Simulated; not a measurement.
**A relaxation, step by step**

CH8Cl2OSi2, singlet, PBE0-D4/def2-TZVP. Settings:

```yaml
hamiltonian: {xc: pbe0, dispersion: d4}
relax: {f_tol: 0.005, max_steps: 200}
```

Start, a step off a saddle point along its unstable mode:

```csv
atom,x (Å),y (Å),z (Å)
Si1,-0.9011,0.3834,-0.3947
Si2,1.1338,-1.4397,0.7285
Cl3,-1.2334,-1.2827,-1.6132
Cl4,-2.5629,1.5063,-0.9125
C5,0.5342,1.4723,-0.8686
H6,-0.4438,-0.7845,1.1949
O7,-1.4201,0.2075,1.1955
H8,1.7915,-1.4235,-0.6610
H9,2.1597,-0.9382,1.6832
H10,0.8587,-2.8444,1.0236
H11,1.4719,0.9288,-1.0580
H12,0.2439,2.0533,-1.7365
H13,0.6899,2.1481,-0.0081
H14,-2.3223,0.0132,1.4269
```

```csv
step,energy less the last (meV),largest force component (eV/Å)
1,2306.7,2.498
2,1553.6,2.692
3,922.0,1.138
4,438.0,1.065
5,200.9,0.531
6,81.2,0.222
7,40.5,0.204
8,25.3,0.125
9,22.8,0.074
10,16.6,0.039
11 (rejected trial),27.8,0.510
12,14.5,0.087
13,12.3,0.106
14,10.1,0.093
15,7.3,0.113
16,4.9,0.147
17,2.9,0.096
18,1.1,0.018
19,0.4,0.046
20,0.2,0.023
21,0.1,0.014
22,0.0,0.008
23,0.0,0.009
24,0.0,0.005
25,0.0,0.003
```

Step 2, positions (Å) and forces (eV/Å):

| atom | x | y | z | Fx | Fy | Fz |
| --- | --- | --- | --- | --- | --- | --- |
| Si1 | -0.997 | 0.434 | -0.436 | -1.120 | 0.261 | 0.025 |
| Si2 | 1.158 | -1.505 | 0.768 | -0.389 | 0.321 | 0.165 |
| Cl3 | -1.221 | -1.265 | -1.598 | 0.054 | 0.301 | 0.218 |
| Cl4 | -2.627 | 1.604 | -0.994 | 0.130 | 0.000 | -0.139 |
| C5 | 0.504 | 1.461 | -0.844 | -0.057 | -0.210 | 0.531 |
| H6 | -0.271 | -0.751 | 1.103 | 2.692 | -1.489 | -0.430 |
| O7 | -1.404 | 0.192 | 1.183 | -0.799 | 0.943 | -0.325 |
| H8 | 1.747 | -1.407 | -0.616 | -0.219 | 0.028 | 0.318 |
| H9 | 2.171 | -0.949 | 1.709 | 0.064 | -0.094 | 0.030 |
| H10 | 0.907 | -2.931 | 1.050 | 0.096 | -0.266 | 0.066 |
| H11 | 1.423 | 0.900 | -1.035 | -0.226 | -0.021 | 0.029 |
| H12 | 0.241 | 2.049 | -1.723 | 0.008 | 0.027 | -0.072 |
| H13 | 0.684 | 2.148 | -0.007 | -0.037 | -0.054 | -0.148 |
| H14 | -2.315 | 0.021 | 1.440 | -0.197 | 0.253 | -0.267 |

Last step (25):

| atom | x (Å) | y (Å) | z (Å) |
| --- | --- | --- | --- |
| Si1 | -1.4187 | 0.7862 | -0.5754 |
| Si2 | 1.6763 | -1.9605 | 0.9311 |
| Cl3 | -1.2629 | -1.1445 | -1.2588 |
| Cl4 | -2.9610 | 1.6407 | -1.6232 |
| C5 | 0.1478 | 1.7063 | -0.8441 |
| H6 | 0.7914 | -0.9886 | 1.6217 |
| O7 | -1.7596 | 0.7849 | 1.0140 |
| H8 | 2.1801 | -1.3582 | -0.3296 |
| H9 | 2.8301 | -2.2834 | 1.8099 |
| H10 | 0.9230 | -3.2018 | 0.6276 |
| H11 | 0.9605 | 1.2271 | -0.2946 |
| H12 | 0.4028 | 1.7234 | -1.9048 |
| H13 | 0.0402 | 2.7341 | -0.4910 |
| H14 | -2.5499 | 0.3344 | 1.3172 |

The run took 37 s on 4 CPU threads of an AMD EPYC 7R13 and a share of one NVIDIA H100 (shared host), with 0.94 GiB of host memory at its peak.
